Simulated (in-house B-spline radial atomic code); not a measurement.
**Ionising the lawrencium ion Lr²⁺ with different functionals**

Computed with a B-spline radial code for spherical atoms: scalar-relativistic (spin-free X2C) Hamiltonian, Fermi nucleus of rms radius 5.94651 fm, spin-polarised at highest spin, spherical fractional occupations for the functionals, the average over the highest-spin determinants for Hartree-Fock. The ionisation energy is the difference of two self-consistent energies, [Rn] 5f14 7s1 → [Rn] 5f14, without Breit or QED terms; ε is the level of the shell that loses the electron (its least bound occupied spin orbital). There is no spin-orbit coupling in this Hamiltonian.

```json
{"method": "Hartree-Fock", "rung": "Hartree-Fock", "ΔSCF (eV)": "?", "-ε(7s) (eV)": "?"}
{"method": "HF fractional", "rung": "Hartree-Fock", "ΔSCF (eV)": "20.54", "-ε(7s) (eV)": "20.62"}
{"method": "LDA VWN5", "rung": "LDA", "ΔSCF (eV)": "22.25", "-ε(7s) (eV)": "18.88"}
{"method": "LDA PW92", "rung": "LDA", "ΔSCF (eV)": "?", "-ε(7s) (eV)": "?"}
{"method": "LDA exchange-only", "rung": "LDA", "ΔSCF (eV)": "21.37", "-ε(7s) (eV)": "18.07"}
{"method": "PBE", "rung": "GGA", "ΔSCF (eV)": "21.96", "-ε(7s) (eV)": "18.53"}
{"method": "PBEsol", "rung": "GGA", "ΔSCF (eV)": "21.90", "-ε(7s) (eV)": "18.59"}
{"method": "BLYP", "rung": "GGA", "ΔSCF (eV)": "22.11", "-ε(7s) (eV)": "18.57"}
{"method": "RPBE", "rung": "GGA", "ΔSCF (eV)": "21.82", "-ε(7s) (eV)": "18.38"}
{"method": "PW91", "rung": "GGA", "ΔSCF (eV)": "22.03", "-ε(7s) (eV)": "18.62"}
{"method": "BP86", "rung": "GGA", "ΔSCF (eV)": "21.98", "-ε(7s) (eV)": "18.74"}
{"method": "AM05", "rung": "GGA", "ΔSCF (eV)": "21.86", "-ε(7s) (eV)": "18.58"}
{"method": "OLYP", "rung": "GGA", "ΔSCF (eV)": "21.68", "-ε(7s) (eV)": "18.17"}
{"method": "TPSS", "rung": "meta-GGA", "ΔSCF (eV)": "21.56", "-ε(7s) (eV)": "18.31"}
{"method": "SCAN", "rung": "meta-GGA", "ΔSCF (eV)": "21.85", "-ε(7s) (eV)": "18.84"}
{"method": "r2SCAN", "rung": "meta-GGA", "ΔSCF (eV)": "21.54", "-ε(7s) (eV)": "18.63"}
{"method": "M06-L", "rung": "meta-GGA", "ΔSCF (eV)": "20.69", "-ε(7s) (eV)": "18.12"}
{"method": "revTPSS", "rung": "meta-GGA", "ΔSCF (eV)": "21.51", "-ε(7s) (eV)": "18.33"}
{"method": "PBE0", "rung": "global hybrid", "ΔSCF (eV)": "21.69", "-ε(7s) (eV)": "19.18"}
{"method": "B3LYP", "rung": "global hybrid", "ΔSCF (eV)": "22.03", "-ε(7s) (eV)": "19.24"}
{"method": "TPSSh", "rung": "global hybrid", "ΔSCF (eV)": "21.49", "-ε(7s) (eV)": "18.59"}
{"method": "BHandHLYP", "rung": "global hybrid", "ΔSCF (eV)": "21.64", "-ε(7s) (eV)": "19.86"}
{"method": "r2SCAN0", "rung": "global hybrid", "ΔSCF (eV)": "21.46", "-ε(7s) (eV)": "19.30"}
{"method": "B97-1", "rung": "global hybrid", "ΔSCF (eV)": "21.45", "-ε(7s) (eV)": "18.77"}
{"method": "HSE06", "rung": "range-separated hybrid", "ΔSCF (eV)": "21.73", "-ε(7s) (eV)": "18.89"}
{"method": "wB97X", "rung": "range-separated hybrid", "ΔSCF (eV)": "21.22", "-ε(7s) (eV)": "21.03"}
{"method": "CAM-B3LYP", "rung": "range-separated hybrid", "ΔSCF (eV)": "21.98", "-ε(7s) (eV)": "20.52"}
{"method": "LC-wPBE", "rung": "range-separated hybrid", "ΔSCF (eV)": "21.53", "-ε(7s) (eV)": "21.45"}
```

(1) What does LDA PW92 give?

(2) What does Hartree-Fock give?

(3) Among the functionals, which spreads more, the ΔSCF values or the orbital energies?

(4) How do they compare with the NIST value?

Results:

(1) ΔSCF 22.25 eV, and -ε(7s) = 18.87 eV.

(2) ΔSCF 20.54 eV, and -ε(7s) = 20.62 eV.

(3) The orbital energies: ΔSCF values span about 1.57 eV and the orbital energies 3.38 eV.

(4) NIST lists 21.80 eV ± 0.04 (tabulated theory, ground level to ground level). Errors run from -1.26 to +0.45 eV; RPBE is closest (+0.02 eV), though others lie within the uncertainty of it, and part of that can be cancellation, since the calculations leave out Breit-QED terms. Hartree-Fock also lacks correlation.

Cost: 28 timed runs behind this took 0.48 to 6.4 s of wall time each (median 0.79 s), on one thread (processor not recorded).
